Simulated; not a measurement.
A set of 12 reactions (redistribution), with CCSD(T)/CBS values in kJ/mol:

```csv
reaction,ΔE
`O=C=[N][Zr]([F])([F])[F]` + `[F][AlH][F]` → `[F][Zr]([F])([F])[F]` + `O=C=[N][AlH][F]`,-1.0
`[OH][SnH]([Cl])[Br]` + `O[Si](F)(Cl)Cl` → `[Cl][SnH]([Cl])[Br]` + `O[Si](O)(F)Cl`,-77.0
`[CH3][Al]([F])[SH]` + `C#C[SiH2][SiH2]C` → `C#[C][Al]([CH3])[F]` + `C[SiH2][SiH2]S`,32.8
`[AlH2][O][SiH2]Br` + `C#CO[SiH3]` → `[AlH2][O][SiH3]` + `C#CO[SiH2]Br`,14.0
`CN[Si](F)(F)F` + `ClB(Cl)I` → `F[Si](F)(F)I` + `CNB(Cl)Cl`,-76.5
`[CH3][Al]([SH])[SH]` + `[NH2][AlH][SiH3]` → `[CH3][Al]([NH2])[SH]` + `[SiH3][AlH][SH]`,2.3
`CC[SiH](N)[SiH3]` + `[NH2][AlH][AlH2]` → `N[SiH](N)[SiH3]` + `C[CH2][AlH][AlH2]`,50.9
`[CH3][Ge]([F])([F])[AlH2]` + `CC(C)[SiH2]Cl` → `C[CH]([AlH2])[SiH2]Cl` + `[CH3][Ge]([CH3])([F])[F]`,-49.6
`C[SiH2]B(C)C` + `NB[SiH2]Cl` → `C[SiH2][SiH2]Cl` + `CB(C)BN`,-7.7
`[MgH][Cl]` + `CB(N)O[SiH3]` → `[MgH][O][SiH3]` + `CB(N)Cl`,67.4
`[F][Zn][GaH2]` + `[F][GeH2][CH2]Cl` → `[F][GeH2][GaH2]` + `[F][Zn][CH2]Cl`,32.3
`C[B]([SiH3])[SnH3]` + `[CH3][SbH][OH]` → `[OH][SbH][SiH3]` + `C[B](C)[SnH3]`,-59.5
```

Isolated molecules relaxed with PBE0-D4/def2-TZVP; ΔE leaves out vibrations. CCSD(T)/CBS adds triple-zeta CCSD(T) − MP2 to the extrapolated MP2 energy (def2 sets, frozen cores). This one scheme is used for every species. Functionals use def2-TZVPP. B3LYP here is the variant with VWN-RPA as its local correlation; programs differ in this. def2 core potentials past Kr. For Br, Ga, Ge, I, Mg, Sb, Sn, Zr outer-core shells are correlated without core-valence functions, which leaves a few kJ/mol of doubt a bond. Scalar relativity is left out up to krypton. One conformer a species, not always the lowest. Close contacts that the SMILES don't draw, and that count in the energies: Cl···Al 2.56 Å in `C[CH]([AlH2])[SiH2]Cl`.

**Question.** Give the mean, mean absolute and largest difference (level minus CCSD(T)/CBS, kJ/mol) for: PBE-D4, r2SCAN-D4, ωB97X-V, ωB97M-V, r2SCAN, PBE0, B3LYP, HF/def2-TZVPP, MP2/def2-TZVPP, CCSD/def2-TZVPP, CCSD(T)/def2-TZVPP, MP2/def2-QZVPP, SCS-MP2/def2-QZVPP, CCSD/CBS(def2). (An estimate is asked.)

**Answer.** The program gave:
```json
{"level": "PBE-D4", "mean": "-1.2", "mean absolute": "4.2", "largest": "-9.1"}
{"level": "r2SCAN-D4", "mean": "-1.8", "mean absolute": "3.3", "largest": "-9.1"}
{"level": "ωB97X-V", "mean": "-1.0", "mean absolute": "3.0", "largest": "-11.1"}
{"level": "ωB97M-V", "mean": "-1.7", "mean absolute": "3.0", "largest": "-8.5"}
{"level": "r2SCAN", "mean": "-2.0", "mean absolute": "3.3", "largest": "-9.4"}
{"level": "PBE0", "mean": "-1.9", "mean absolute": "3.8", "largest": "-8.9"}
{"level": "B3LYP", "mean": "-0.8", "mean absolute": "4.2", "largest": "15.0"}
{"level": "HF/def2-TZVPP", "mean": "0.6", "mean absolute": "7.8", "largest": "22.1"}
{"level": "MP2/def2-TZVPP", "mean": "-0.5", "mean absolute": "2.6", "largest": "-9.0"}
{"level": "CCSD/def2-TZVPP", "mean": "0.4", "mean absolute": "1.7", "largest": "4.9"}
{"level": "CCSD(T)/def2-TZVPP", "mean": "0.5", "mean absolute": "1.5", "largest": "-3.8"}
{"level": "MP2/def2-QZVPP", "mean": "-0.8", "mean absolute": "2.3", "largest": "-8.2"}
{"level": "SCS-MP2/def2-QZVPP", "mean": "0.0", "mean absolute": "0.8", "largest": "-2.8"}
{"level": "CCSD/CBS(def2)", "mean": "-0.1", "mean absolute": "1.4", "largest": "3.6"}
```

The largest T1 diagnostic in the set is 0.018, for `O=C=[N][Zr]([F])([F])[F]` (customary mark 0.02).

CCSD(T)/CBS is a level of theory with its own doubt, and the functionals carry their triple-zeta basis error, so these figures describe this set and don't rank the functionals.

Wall-clock times of runs on species here (3 to 16 atoms): PBE-D4/def2-TZVPP single point (48 runs), 0.4 to 7 s each on 2 to 4 threads, plus one NVIDIA H100 GPU for one of the runs; r2SCAN-D4/def2-TZVPP single point (48 runs), 0.9 to 10 s each on 2 to 4 threads, plus one NVIDIA H100 GPU for one of the runs; B97M-V/def2-TZVPP single point (38 runs), 1.2 to 17 s each on 2 to 4 threads, plus one NVIDIA H100 GPU for one of the runs; CCSD(T)/def2-QZVPP single point (10 runs), 5.5 to 33 s each on 2 threads, plus one NVIDIA H100 GPU for 9 of the runs; PBE0-D4/def2-TZVP relaxation (48 runs), 1.7 s to 3.3 min each on 2 to 4 threads, plus one NVIDIA H100 GPU for 4 of the runs; CCSD(T)/def2-TZVPP single point (46 runs), 0.9 s to 16 min each on 2 to 4 threads, plus one NVIDIA H100 GPU for 9 of the runs. They ran on various AMD EPYC, Arm Neoverse and Intel Xeon processors (where recorded). Some hosts and some GPUs were shared, so the times are rough. The program was a development build.
